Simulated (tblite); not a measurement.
Species: C₂H₁₂O₂SSi₃.
SMILES: `CS(=O)(=O)C([SiH3])([SiH3])[SiH3]`

Computed with GFN2-xTB (tblite): harmonic, unscaled wavenumbers at the GFN2-xTB geometry, gas phase. Against measured fundamentals such values can be off by several per cent, at times by over 20. Modes of hydrogen on silicon can be 10 to 20 % off.

Harmonic wavenumbers (cm⁻¹): 54.9, 106.0, 128.3, 146.2, 156.0, 157.0, 166.4, 188.9, 191.8, 206.7, 238.3, 286.4, 324.4, 375.5, 432.9, 474.0, 506.8, 519.6, 531.8, 543.5, 549.4, 565.7, 674.5, 744.7, 756.6, 764.7, 779.8, 784.5, 792.0, 796.6, 800.1, 816.8, 820.5, 845.7, 858.3, 895.6, 944.5, 1093.7, 1213.9, 1265.4, 1423.8, 1440.8, 2201.5, 2203.9, 2217.4, 2252.7, 2260.0, 2278.1, 2299.2, 2323.4, 2350.7, 3055.2, 3068.2, 3080.1.

A = 1123, B = 971.4, C = 959.4 MHz; mass 183.987 u (most abundant isotopes); point group C1, symmetry number 1.

What is the zero-point energy?

½Σν̃ = 27477 cm⁻¹ = 78.56 kcal/mol.

Entropy at 400 K, 1 bar (ideal gas, RRHO, classical rotation)?

Translation 43.02, rotation 30.98, vibration 56.90: S = 130.9 cal/(mol K).

And Cp and H(400 K) − H(0)?

Cp = 64.55 cal/(mol K), of which vibrations give 56.60 (their classical limit is 54 R = 107.3); H(400 K) − H(0) = 15.39 kcal/mol without the zero-point energy, 12.21 from vibrations.

Blend soft modes into free rotors: weight 1/[1 + (100 cm⁻¹/ν̃)⁴] for the oscillator and the rest for a rotor with moment μB/(μ + B), μ = h/(8π²ν), B = 10⁻⁴⁴ kg m². What vibrational entropy results?

54.71 cal/(mol K) in place of 56.90, which changes −T·S at 400 K by +0.88 kcal/mol.

Which modes carry the vibrational entropy at 400 K?

54.9 cm⁻¹: 5.21; 106.0 cm⁻¹: 3.92; 128.3 cm⁻¹: 3.54; 146.2 cm⁻¹: 3.29; 156.0 cm⁻¹: 3.16; 157.0 cm⁻¹: 3.15 cal/(mol K); the other 48 give 34.64 together.

Hindered rotation and anharmonicity are outside this model. The structure is chiral; the term R ln 2 for an equal mix with its mirror image is left out.

Shape of the structure used: `[CH3:1][S:2](=[O:3])(=[O:4])[C:5]([SiH3:6])([SiH3:7])[SiH3:8]`: C1–S2–C5–Si6 160°.

Run time: the GFN2-xTB harmonic vibrations run behind this (20 atoms in its input) needed 2.1 s of wall time on one thread of Arm Neoverse N1, with a peak memory of 0.18 GiB. The host was shared, so the time is rough.
